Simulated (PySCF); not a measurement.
From one molecule to another.

First species: C₅H₁₃OPSi.
Structure used (GFN2-xTB), in Å, numbered top down from 1:
```xyz
21
C5H13OPSi angstrom
C      3.2150    0.9149    0.5892
Si     2.1006   -0.5702    0.1949
P      0.0247   -0.0892    0.9118
C     -0.8910   -1.5209    0.1451
C     -2.3643   -1.1425   -0.0126
O     -2.5691   -0.0887   -0.9219
C     -2.0298    1.1353   -0.4852
C     -0.5029    1.1242   -0.4055
H      4.2397    0.7205    0.2904
H      2.8823    1.8113    0.0733
H      3.2135    1.1278    1.6541
H      2.1715   -0.8595   -1.2489
H      2.5381   -1.7661    0.9251
H     -0.4719   -1.7702   -0.8330
H     -0.8017   -2.3890    0.8010
H     -2.7821   -0.8737    0.9718
H     -2.9321   -1.9848   -0.4188
H     -2.4469    1.3974    0.5011
H     -2.3673    1.8744   -1.2179
H     -0.0911    0.8465   -1.3792
H     -0.1440    2.1195   -0.1354
```

Second species: C7H5NO2.
Bonds: C1–N2 (double), N2–C3, C3–C4 (double), C4–C5, C5–O6 (double), C5–C7, C7–O8 (double), C7–C9, C9–C10 (double), C3–C10. Hydrogens: H11, H12 on C1; H13 on C4; H14 on C9; H15 on C10.

Levels: PBE0/pcSseg-1 for HOMO energy, LUMO energy and HOMO–LUMO gap. Geometries: GFN2-xTB. All species are isolated and taken at one optimised geometry, non-relativistic unless stated; the electronic structure was computed with PySCF and density fitting.

Dipoles, sizes and rotational constants follow the conformer. The torsions of the flexible species, by atom-mapped SMILES:
- `[CH2:1]=[N:2][C:3]1=[CH:4][C:5](=[O:6])[C:7](=[O:8])[CH:9]=[CH:10]1`: C1–N2–C3–C4 63°

The conformers of `C[SiH2]P1CCOCC1` aren't listed.

```tsv
property	column X	column Y
HOMO energy	-7.18 eV	-6.66 eV
LUMO energy	-3.57 eV	0.30 eV
HOMO–LUMO gap	3.61 eV	6.96 eV
```

**Question.** Which column belongs to which species?

**Answer.** Column X is the second species and column Y the first. The first has 21 atoms and 80 electrons, the second 15 and 70.

**Question.** How does each property change from the first species to the second?

**Answer.** HOMO energy -0.52 eV; LUMO energy -3.87 eV; HOMO–LUMO gap -3.35 eV.

Of two timed runs behind this (PBE0/pcSseg-1 NMR shielding; inputs of 15 to 21 atoms), the shorter needed 30 s of wall time and the longer 44 s, on one thread of Arm Neoverse V1 (where recorded). Some hosts were shared with other jobs.
